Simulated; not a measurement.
Q: Ionisation of the mendelevium ion Md2+, [Rn] 5f13, to [Rn] 5f12 as the strength of local exchange is varied. Calculated with a radial shooting solver on a logarithmic mesh with Libxc functionals: Dirac Kohn-Sham, Slater X-alpha exchange (alpha = 2/3 is LDA exchange), no correlation, spin-unpolarised, spherical densities, point nucleus; open shells fill j = l - 1/2 first.

| alpha | E(Md2+) (hartree) | exchange (hartree) | IE (eV) | -e of the level emptied (eV) | <r> of it (bohr) |
|---|---|---|---|---|---|
| 0.564 | -35745.3044 | -458.9413 | 22.730 | 15.607 (5f7/2) | 1.135 |
| 0.596 | -35771.3538 | -485.3607 | 23.474 | 16.265 (5f7/2) | 1.126 |
| 0.667 | -35829.2238 | -544.1233 | 25.172 | 17.780 (5f7/2) | 1.109 |
| 0.836 | -35967.3738 | -684.7945 | 29.470 | 21.672 (5f7/2) | 1.071 |
| 0.926 | -36041.1759 | -760.1667 | 31.898 | 23.899 (5f7/2) | 1.053 |
| 1.014 | -36113.4930 | -834.1715 | 34.362 | 26.176 (5f7/2) | 1.037 |
| ? | -36072.3849 | -792.0861 | 32.951 | 24.871 (5f7/2) | 1.046 |

Which alpha was used in the last row?

A: alpha = 0.964. NIST Atomic Spectra Database: 24.3 +/- 0.4 eV (semi-empirical). The Delta-SCF value meets it near alpha = 0.63. Spin polarisation and multiplet splitting are left out, so open shells lie too high by an amount that depends on their filling.

Beside tabulated values, note that spin-unpolarised runs miss the spin-polarisation part of the exchange energy of open shells.

Run times: 14 timed runs behind this took 0.19 to 0.26 s of wall time each (median 0.24 s), on one thread (processor not recorded).
